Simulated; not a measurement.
Ideal-gas functions of CH3BClNO (`BOC(=N)Cl`) at 400 K and 1 bar, from a frequency run at PBE0-D4/def2-TZVP.

Molar mass 91.31 g/mol, point group C1 (symmetry number 1), electronic degeneracy 1, moments of inertia 60.972, 169.261, 222.507 u Å². Harmonic wavenumbers (cm⁻¹, unscaled): 60, 268, 338, 421, 506, 659, 740, 847, 956, 1035, 1047, 1186, 1250, 1341, 1758, 2592, 2709, 3526.

Use S(trans) = R[1.5 ln M + 2.5 ln T − 1.1517]; rotational temperatures θ = 24.2544 K / I; S(rot) = R[ln(√π/σ · √(T³/θAθBθC)) + 1.5]; for each mode x = 1.438777 ν̃/T, S = R[x/(eˣ − 1) − ln(1 − e⁻ˣ)] and H = RT x/(eˣ − 1); 1 cm⁻¹ = 0.0119627 kJ/mol; R = 8.31446 J/(mol·K).

Problem. By hand: the entropy, in J/(mol·K).

Solution. Translation 171.3. Rotation: θ = 0.3978, 0.1433, 0.109 K, giving 113.1. Vibration, mode by mode: 21.08, 8.93, 7.18, 5.62, 4.40, 2.85, 2.26, 1.67, 1.22, 0.97, 0.94, 0.62, 0.51, 0.39, 0.11, 0.01, 0.01, 0.00, in all 58.8. Electronic 0.0. Sum 343.2 J/(mol·K).

Problem. By hand: H − E and G − E in kJ/mol, counted from the electronic energy.

Solution. Zero-point energy ½ × 21239 × 0.0119627 = 127.0; thermal vibration 12.8; translation, rotation and pV give 4 RT = 13.3. H − E = 153.1 kJ/mol, and G − E = 153.1 − 400 × 343.2/1000 = 15.8 kJ/mol.

Vibration gives 17 % of the entropy, 21.1 J/(mol·K) of it from the mode under 150 cm⁻¹: soft modes count most, and the harmonic formula is weakest for them. The sum counts one conformer and one mirror image; others add a mixing term.

Wall times of runs on this molecule (8 atoms): PBE0-D4/def2-TZVP relaxation, 73 s; PBE0-D4/def2-TZVP vibrational analysis, 3.9 min. They ran on 2 threads of Arm Neoverse N1. The hosts were shared, so the times are rough. The program was a development build.
